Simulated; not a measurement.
`CC[O][AlH2]` + H₂S → `[AlH2][SH]` + `CCO` at 298.15 K and 1 bar (ligand exchange at the Al–O bond).

Gas-phase electronic energies from the program, PBE0-D4/def2-TZVP geometries. CCSD(T)/CBS is the MP2 limit (def2-TZVPP, def2-QZVPP) plus CCSD(T) − MP2 in def2-TZVPP, frozen cores. This one scheme is used for every species. Each species was taken in one conformer, which may not be the lowest.

```csv
species,CCSD(T)/CBS energy (Eh),H − E (kJ/mol),S (J/(mol·K))
`CC[O][AlH2]`,-397.53493,239.4,328.7
H₂S,-398.97279,49.9,205.7
`[AlH2][SH]`,-641.61836,72.6,268.0
`CCO`,-154.88256,224.2,269.4
```

H − E and S are ideal-gas, rigid-rotor, harmonic terms from PBE0-D4/def2-TZVP, for one conformer and one mirror image of each species. 1 Eh = 2625.50 kJ/mol, R = 8.31446 J/(mol·K).

Question: By hand: ΔE, ΔH, ΔS and ΔG.

Answer: ΔE = (-641.61836) + (-154.88256) − (-397.53493) − (-398.97279) = 0.00680 Eh = 17.9 kJ/mol. Δ(H − E) = 72.6 + 224.2 − 239.4 − 49.9 = 7.5, so ΔH = 25.4 kJ/mol. ΔS = 268.0 + 269.4 − 328.7 − 205.7 = 3.0 J/(mol·K). ΔG = 25.4 − 298.15 × (3.0)/1000 = 24.5 kJ/mol.

Question: By hand: the equilibrium constant, and the temperature at which ΔG would vanish if ΔH and ΔS stayed fixed.

Answer: log₁₀ K = −ΔG/(RT ln 10) = -4.3. ΔG = 0 at ΔH/ΔS = 8467 K, far beyond where these terms or the molecules hold.

The number of gas molecules stays the same, so ΔS is small and ΔH decides. A doubt of 5 kJ/mol in ΔE shifts log₁₀ K by 0.9 here. Other conformers and mirror images would add mixing entropy, several J/(mol·K) or more a flexible species. Modes under 60 cm⁻¹, often nearly free rotors, make the harmonic entropy too high. These are equilibria of isolated gas molecules and say nothing of rates. Largest T1 diagnostic: 0.012 (customary marks: 0.02 for closed shells, 0.045 for open ones).

Wall times of runs on species here (3 to 11 atoms): PBE0-D4/def2-TZVPP single point (4 runs), 0.25 to 3.9 s each; PBE0-D4/def2-TZVP relaxation (4 runs), 0.6 to 45 s each; CCSD(T)/def2-TZVPP single point (4 runs), 0.3 s to 2.6 min each; MP2/def2-QZVPP single point (2 runs), 15 to 35 s each; CCSD(T)/def2-QZVPP single point (2 runs), 8 to 59 s each; PBE0-D4/def2-TZVP vibrational analysis (4 runs), 2.9 s to 3.3 min each. They ran on 2 threads (processor not recorded). The program was a development build.
